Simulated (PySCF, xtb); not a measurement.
Al(Me)2(OH) (C2H7AlO), SMILES [CH3][Al]([CH3])[OH].

GFN2-xTB in xtb at its own geometry gives an orbital gap of 4.23 eV and a dipole moment of 0.43 D.

The structure is a stationary point at TPSSh-D3(BJ)/def2-SVP. The isomer is the one that the SMILES or the coordinates give; other isomers of the formula were not compared. One conformer was computed; it need not be the lowest.

What does CAM-B3LYP/def2-TZVP run with PySCF give? (An estimate is asked for; the answer gives what the named calculation found.)

gap 9.92 eV (levels -9.02 and 0.89 eV), dipole 1.35 D.
